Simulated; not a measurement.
Values are calculated unless marked as measured or tabulated.
Species: Pt3+. Configuration: [Kr] 4d10 4f14 5s2 5p4 5d7 6d2 (not the ground configuration). Code: a radial shooting solver on a logarithmic mesh with Libxc functionals. Model: Dirac Kohn-Sham, LDA (Slater exchange, Perdew-Wang correlation), spin-unpolarised, spherical densities, point nucleus; open shells fill j = l - 1/2 first.

Normalised radial functions P(r) = r R(r) (large component), r in bohr:

```
   r/bohr * 4f7/2, o 5d5/2, + 6p1/2 (the largest magnitude, 1.41, reaches the edge; | marks zero, & curves that meet)
0.0006416                             &
  0.00102                             &
 0.001623                             &
 0.002581                             &
 0.004105                             &
 0.006529                             &+
  0.01047                             &+
  0.01665                             & +
  0.02648                             *o+
  0.04211                             * &
  0.06697                             +*  o
   0.1065                          +  |    *o
   0.1694                           + |  o         *
   0.2694                       o     |   +                   *
   0.4285                     o       | +                        *
   0.6815                      +      |     o            *
    1.093                          +  |      *          o
    1.738                             |*          + o
    2.763                             *   o        +
    4.395                             &   +
     6.99                             &
    11.12                             &
```

4f7/2: eigenvalue -124.91 eV, 0 radial nodes, <r> = 0.516 bohr, 90 % of the charge inside 0.832 bohr. 5d5/2: eigenvalue -52.645 eV, 2 radial nodes at r = 0.198, 0.576 bohr, <r> = 1.39 bohr, 90 % of the charge inside 2.07 bohr. 6p1/2 (empty): eigenvalue -32.107 eV, 4 radial nodes at r = 0.0680, 0.200, 0.482, 1.19 bohr, <r> = 2.44 bohr, 90 % of the charge inside 3.49 bohr.

Timing: the calculation behind this took 0.22 s of wall time on one thread (processor not recorded).
